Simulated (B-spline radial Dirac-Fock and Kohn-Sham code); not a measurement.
**Subshell cross sections of Db, photon energy 8050 eV**

System: the Db atom in the configuration [Rn] 5f14 6d3 7s2 (predicted ground configuration).

Level of theory: a relativistic central-field model (Hartree-Slater potential of the initial state, Latter tail, multipole expansion of the photon field, Dirac-Fock thresholds); a radial finite-basis atomic code. The asymmetry parameter β is from the dipole term alone. Kinetic energies are from the vacuum level. Open shells are spread statistically over j, without multiplet splitting.

The last column is dσ/dΩ = σ/(4π) · [1 + β P₂(cos θ)] at θ = 0° from the polarisation vector of linearly polarised light.

```
  subshell  electrons  binding (eV)  kinetic (eV)  σ (kb)     β  dσ/dΩ (kb/sr)
M2 (3p1/2)          2        7993.1         56.93    10.1  0.10          0.888
M3 (3p3/2)          4        6199.5        1850.5    31.4  1.19           5.46
M4 (3d3/2)          4        5486.1        2563.9    40.3  1.03           6.51
M5 (3d5/2)          6        5159.2        2890.8       ?     ?              ?
   N1 (4s)          2        2361.3        5688.7    2.82  1.54          0.569
N2 (4p1/2)          2        2140.1        5909.9    3.74  1.65          0.791
N3 (4p3/2)          4        1638.9        6411.1    8.90  1.63           1.86
N4 (4d3/2)          4        1295.6        6754.4    8.25  1.41           1.58
N5 (4d5/2)          6        1209.4        6840.6    10.6  1.36           1.99
N6 (4f5/2)          6         756.4        7293.6    2.96  1.01          0.472
N7 (4f7/2)          8         732.4        7317.6    3.53  0.96          0.550
   O1 (5s)          2         579.1        7470.9   0.871  1.57          0.179
O2 (5p1/2)          2         483.6        7566.4    1.09  1.71          0.235
O3 (5p3/2)          4         350.7        7699.3    2.37  1.68          0.507
O4 (5d3/2)          4         210.3        7839.7    1.85  1.46          0.362
O5 (5d5/2)          6         190.6        7859.4    2.33  1.37          0.440
O6 (5f5/2)          6         29.64        8020.4   0.458  1.00         0.0730
O7 (5f7/2)          8         26.39        8023.6   0.534  0.95         0.0828
   P1 (6s)          2         93.43        7956.6   0.192  1.58         0.0394
P2 (6p1/2)          2         60.86        7989.1   0.207  1.72         0.0448
P3 (6p3/2)          4         37.31        8012.7   0.379  1.70         0.0812
P4 (6d3/2)        1.2          5.90        8044.1  0.0391  1.47        0.00768
P5 (6d5/2)        1.8          5.11        8044.9  0.0424  1.37        0.00800
   Q1 (7s)          2          7.58        8042.4  0.0191  1.59        0.00393
```

Q: What are σ and β for M5 (3d5/2)?

A: σ = 51.7 kb, the largest of all subshells and 28 % of the total, and β = 1.19, which gives dσ/dΩ = 9.00 kb/sr.

Run: 9.3 s of CPU time on 1 thread of Intel(R) Xeon(R) Platinum 8375C CPU @ 2.90GHz (shared host), peak memory 0.50 GiB.

Values without a named source are computed, but for edge energies of neutral atoms, which are taken from tables.
